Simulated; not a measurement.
The numbers below are computed, except where a source is named.
Task: These are the eigenvalues of the occupied orbitals of an atom or ion with whole-number occupations (hartree). Code: a radial shooting solver on a logarithmic mesh with Libxc functionals. Model: Dirac Kohn-Sham, LDA (Slater exchange, Perdew-Wang correlation), spin-unpolarised, spherical densities, finite nucleus; Fermi nuclear charge, rms radius of each element as measured or else 0.836 A^(1/3) + 0.57 fm.

orbital  eigenvalue
1s1/2     -4837.834
2s1/2     -923.4540
2p1/2     -893.6130
2p3/2     -710.2055
3s1/2     -238.1148
3p1/2     -224.1825
3p3/2     -181.3442
3d3/2     -159.1326
3d5/2     -150.7074
4s1/2     -63.55059
4p1/2     -57.11214
4p3/2     -45.63612
4d3/2     -35.36403
4d5/2     -33.29329
4f5/2     -19.75098
4f7/2     -19.18731
5s1/2     -15.56638
5p1/2     -12.94713
5p3/2     -10.03312
5d3/2      -6.17238
5d5/2      -5.73572
6s1/2      -3.34547
6p1/2      -2.54042
6p3/2      -2.02684
5f5/2      -1.55342
5f7/2      -1.49133
7d3/2      -0.48431
7d5/2      -0.47375

Which element is it, and in what charge state? The configuration may be excited. Open shells, if any, are shared by 2j + 1.

Result: Z = 97, berkelium, charge +3: Bk3+ in [Rn] 5f7 7d1. The list shows which subshells hold electrons but not how many an open one holds; the 1s level, -4837.8 hartree, gives Z - s = 98.4 by -(Z - s)^2/2, which with screening and relativity narrows Z to a few neighbours, and the depths of the outer levels then fix element, charge and occupations together.

Time and hardware: the run behind this took 0.22 s on one thread (processor not recorded).
